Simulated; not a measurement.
Species: Lr59+. Configuration: [Kr] 4d8.

Method: scalar-relativistic Kohn-Sham, r2SCAN, spin-polarised, spherical densities, finite nucleus; open shells are filled with parallel spins first (spin-orbit coupling, left out, can overturn this in heavy ions); meta-GGA in the generalised Kohn-Sham scheme; Fermi nuclear charge, rms radius 5.95 fm (estimated from 0.836 A^(1/3) + 0.57 fm); computed with a radial shooting solver on a logarithmic mesh with Libxc functionals.

Energy parts (eV):
| part | energy |
|---|---|
| total | -947086.06 |
| kinetic | 1194409.84 |
| electron-nucleus | -2309375.15 |
| Hartree | 179966.40 |
| exchange-correlation | -12087.15 |

Orbitals (lengths in bohr, moments of r in powers of bohr; <r^-3> diverges for s and p1/2):
orbital  occ.  eigenvalue (eV)       <r^4>  <r^-3>
1s up       1        -157176.1   1.045e-07       -
1s down     1        -157176.0   1.045e-07       -
2s up       1        -33421.60  0.00001343       -
2s down     1        -33416.75  0.00001342       -
2p up       3        -27147.12  0.00001401   78190
2p down     3        -27142.81  0.00001401   78210
3s up       1        -11089.37   0.0004544       -
3s down     1        -11088.19   0.0004541       -
3p up       3        -9372.148   0.0005897   20390
3p down     3        -9370.725   0.0005888   20380
3d up       5        -8164.114   0.0004548    2006
3d down     5        -8160.636   0.0004545    2005
4s up       1        -5021.519    0.006935       -
4s down     1        -5011.391    0.006944       -
4p up       3        -4407.544    0.009304    6810
4p down     3        -4397.716    0.009325    6798
4d up       5        -3925.713    0.009779   663.9
4d down     3        -3915.677    0.009806   663.6
5s up       0        -2811.708     0.05896       -
5s down     0        -2806.179     0.05928       -
5p up       0        -2538.827     0.07817    2952
5p down     0        -2533.933     0.07866    2942

The highest occupied level is 4d down at -3915.7 eV. The electron density at the nucleus is 1.779e+07 e/bohr^3 (large components only).

The run behind this took 0.17 s of wall time on one thread (processor not recorded).
